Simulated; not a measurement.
## Relaxing a trial structure of C2HFIn

The starting geometry of this gas-phase doublet was optimised with GFN2-xTB.

```csv
atom,x (Å),y (Å),z (Å)
C,-1.1754,-1.2416,0.2456
C,-0.9529,-0.3473,1.1562
F,-2.4919,-1.8200,0.1588
In,-3.1159,-0.3169,2.1185
H,0.0216,0.1081,1.2501
```

Question: Predict what becomes of its bonds when it is optimised with PBE0-D3(BJ)/def2-SVP.

Answer: It keeps its bonds.

The energy falls by 0.21 eV over 10 steps:

| step | E − E(last) (eV) |
| --- | --- |
| 1 | 0.205 |
| 2 | 0.126 |
| 3 | 0.043 |
| 4 | 0.013 |
| 5 | 0.003 |
| 6 | 0.002 |
| 7 | 0.001 |
| 8 | 0.000 |
| 9 | 0.000 |
| 10 | 0.000 |

Final geometry (Å):

```yaml
atoms:
  - { symbol: C, position_ang: [-1.2164, -1.2912, 0.2071] }
  - { symbol: C, position_ang: [-1.0835, -0.3935, 1.1601] }
  - { symbol: F, position_ang: [-2.3100, -1.9794, -0.0982] }
  - { symbol: In, position_ang: [-2.9851, -0.0572, 2.3541] }
  - { symbol: H, position_ang: [-0.1194, 0.1037, 1.3061] }
```

Frequencies at the end are all real (lowest 69 cm⁻¹). Open shells are spin-unrestricted. Atoms past krypton carry core potentials, without spin–orbit terms. Run with an electronic-structure code, 60 s on 1 thread of Arm Neoverse V1, on a shared host.
